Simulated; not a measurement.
A set of 12 reactions (redistribution), with CCSD(T)/CBS values in kJ/mol:

```tsv
reaction	ΔE
`C[Si](O)(F)S` + `[SiH3]C=[Se]` → `C[Si](F)([SiH3])S` + `OC=[Se]`	148.2
`[SiH3][GeH]([SiH3])[Cl]` + `Cl[SiH2][GeH3]` → `[SiH3][GeH2][Cl]` + `[SiH3][GeH2][SiH2]Cl`	-1.6
`[SiH3][GeH]([SiH3])[Cl]` + `C[C]1=[CH][GeH2]1` → `[SiH3][C]1=[CH][GeH2]1` + `[CH3][GeH]([SiH3])[Cl]`	-21.3
`FC[SiH2][SeH]` + `BCB` → `BC[SiH2]CF` + `B[SeH]`	-31.9
`CBC[SiH2]F` + `CNC[SiH3]` → `CBNC[SiH3]` + `CC[SiH2]F`	-143.1
`[SiH3][GeH]([SiH3])[Cl]` + `C[SiH](C)I` → `C[SiH]([SiH3])I` + `[CH3][GeH]([SiH3])[Cl]`	28.7
`CB[BH][GaH2]` + `COBO` → `CBBOC` + `O[BH][GaH2]`	48.8
`N[SiH2]B(O)O` + `N[SiH](Cl)CCl` → `N[SiH2]C[SiH](N)Cl` + `OB(O)Cl`	-206.3
`C[Se][SiH2]N` + `FC(F)([SiH3])[SiH3]` → `C[Se][SiH2]F` + `NC(F)([SiH3])[SiH3]`	-111.5
`C[Si](O)(F)S` + `BN[SiH3]` → `BN[Si](C)(O)F` + `[SiH3]S`	-18.2
`[SiH3][Ge]([SiH3])([Cl])[Cl]` + `CC([SiH3])Cl` → `CC([SiH3])[SiH3]` + `[SiH3][Ge]([Cl])([Cl])[Cl]`	-107.8
`CB(F)[CH2][AlH2]` + `[CH3][AlH][GeH3]` → `CB[CH2][AlH2]` + `[CH3][Al]([F])[GeH3]`	-51.9
```

Gas-phase electronic energies from the program, PBE0-D4/def2-TZVP geometries. CCSD(T)/CBS adds triple-zeta CCSD(T) − MP2 to the extrapolated MP2 energy (def2 sets, frozen cores). This one scheme is used for every species. DFT in def2-TZVPP. B3LYP here is the variant with VWN-RPA as its local correlation; programs differ in this. Elements past krypton have def2 core potentials. For Ga, Ge, I, Se outer-core shells are correlated without core-valence functions, which leaves a few kJ/mol of doubt a bond. Scalar relativity is left out up to krypton. One conformer a species, not always the lowest.

(1) Give the mean, mean absolute and largest difference (level minus CCSD(T)/CBS, kJ/mol) for: PBE-D4, r2SCAN-D4, B3LYP-D4, ωB97X-V, ωB97M-V, B2PLYP, PBE, r2SCAN, SCS-MP2/def2-TZVPP, CCSD(T)/def2-TZVPP, MP2/def2-QZVPP, HF/CBS(def2), MP2/CBS(def2), CCSD/CBS(def2). (Estimate.)

The largest T1 diagnostic in the set is 0.017, for `OC=[Se]` (customary mark 0.02).

CCSD(T)/CBS is a level of theory with its own doubt, and the functionals carry their triple-zeta basis error, so these figures describe this set and don't rank the functionals.

Results:

(1) Computed: 
```csv
level,mean,mean absolute,largest
PBE-D4,1.1,9.7,-47.7
r2SCAN-D4,0.1,5.5,-26.7
B3LYP-D4,0.7,4.2,-19.8
ωB97X-V,0.5,4.6,-18.1
ωB97M-V,0.3,3.6,-8.4
B2PLYP,0.1,2.2,-8.1
PBE,1.9,10.3,-47.0
r2SCAN,0.3,5.3,-26.2
SCS-MP2/def2-TZVPP,-1.5,3.3,-9.1
CCSD(T)/def2-TZVPP,-0.8,2.0,5.2
MP2/def2-QZVPP,-2.4,4.3,-11.8
HF/CBS(def2),2.2,5.7,13.1
MP2/CBS(def2),-2.0,4.5,-11.5
CCSD/CBS(def2),0.6,1.1,4.4
```

Wall times of runs on species here (5 to 15 atoms): PBE-D4/def2-TZVPP single point (44 runs), 1.1 to 8.5 s each on 2 to 4 threads, plus one NVIDIA H100 GPU for 2 of the runs; wB97X-V/def2-TZVPP single point (44 runs), 2 to 28 s each on 2 to 4 threads, plus one NVIDIA H100 GPU for 2 of the runs; MP2/def2-QZVPP single point (42 runs), 3.4 to 54 s each on 2 to 4 threads, plus one NVIDIA H100 GPU for 2 of the runs; PBE0-D4/def2-TZVP vibrational analysis (36 runs), 28 s to 4 min each on 2 to 4 threads, plus one NVIDIA H100 GPU for one of the runs. They ran on various AMD EPYC, Arm Neoverse and Intel Xeon processors (where recorded). Some hosts and some GPUs were shared, and the program was a development build.
